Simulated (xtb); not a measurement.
xtb input:

```bash
xtb mol.xyz --gfn 2 --ohess tight --chrg -1 --uhf 0
```
mol.xyz:
```
12

C     -1.92144384    -0.11905687     0.30506912
N     -0.77020678     0.58628910    -0.01015626
C     -0.55108144     1.71299303     0.88109405
Ge     0.82983901    -0.55419281    -0.40140660
H     -2.86462410     0.53689151     0.24986361
H     -1.93168439    -0.54775188     1.34574500
H     -2.10494443    -1.00013871    -0.37977481
H     -0.44134224     1.36127674     1.93926141
H     -1.42403575     2.40561225     0.83027977
H      0.29861837     2.27466028     0.59090453
H      1.26746162    -0.69064313     1.20809322
H      1.82975197     0.66101689    -0.58722333
```

Task: Predict the final energy.

Result: -13.39809 Eh (GFN2-xTB).

It need not be the lowest isomer of its formula. Whether it binds its extra electron was not tested at this geometry.
